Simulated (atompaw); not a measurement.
**copper (Cu) PAW (atompaw): all-electron and pseudo phase curves**

```
Element                 : Cu
Generator               : atompaw 4.2.0.5
Type                    : PAW
Functional              : PBE
Relativity              : scalar-relativistic
Frozen core             : [Ne]
Valence charge          : 19
Reference configuration : 3s2 3p6 3d8 4s0 4p0 (charge +3)
Partial waves           : 3s (bound): rc 1.20 bohr; 4s (bound, empty): rc 1.30 bohr; 3p (bound): rc 1.00 bohr; 4p (bound, empty): rc 1.55 bohr; 3d (bound): rc 1.55 bohr; 3d channel at -1.75 Ry: rc 1.55 bohr
Local potential         : bessel scheme, radius 1.00 bohr
Core correction         : smooth core density matched at 1.40 bohr
Augmentation charge     : sinc compensation charge, radius 1.35 bohr; PAW radius 1.55 bohr; waves and projectors: custom rrkj gramschmidtortho
```

The phase is arctan(r·u′/u) with u = r·R(r), unwrapped; energies in Ry, scanned from -14 to 5 Ry. A pole is an energy at which the radial function vanishes at the test radius. The pseudo phase is shifted by a multiple of π to meet the all-electron one at the reference energy, and phase errors are pseudo minus all-electron; the curves can meet again beyond the range given. Levels narrower than the energy grid can be missing from the lists of poles.

```csv
channel,radius (bohr),reference energy (Ry),"poles, all-electron","poles, pseudo",unbroken range about the reference energy with phases within 0.05 rad,phase error 1 Ry above the reference energy (rad)
s,1.56,-2.54,-11.60,"-11.60, 4.97",below 4.2,-0.005
p,1.56,-1.92,-8.33,-8.33,the whole range,-0.002
d,1.56,-3.59,-2.92,-2.92,the whole range,-0.000
```

Phases in the s channel:

| E (Ry) | all-electron | pseudo |
| --- | --- | --- |
| -14.00 | 1.328 | 1.327 |
| -13.04 | 1.276 | 1.274 |
| -12.08 | 0.502 | 0.496 |
| -11.12 | -1.698 | -1.699 |
| -10.16 | -1.768 | -1.769 |
| -9.20 | -1.804 | -1.806 |
| -8.24 | -1.836 | -1.838 |
| -7.28 | -1.872 | -1.874 |
| -6.32 | -1.916 | -1.918 |
| -5.36 | -1.976 | -1.978 |
| -4.40 | -2.066 | -2.067 |
| -3.44 | -2.214 | -2.215 |
| -2.48 | -2.494 | -2.494 |
| -1.52 | -3.047 | -3.053 |
| -0.56 | -3.741 | -3.760 |
| 0.40 | -4.162 | -4.188 |
| 1.36 | -4.373 | -4.402 |
| 2.32 | -4.492 | -4.525 |
| 3.28 | -4.567 | -4.607 |
| 4.24 | -4.620 | -4.670 |

Run time: the atompaw run behind this took 1.1 s of wall time on one thread (processor not recorded).
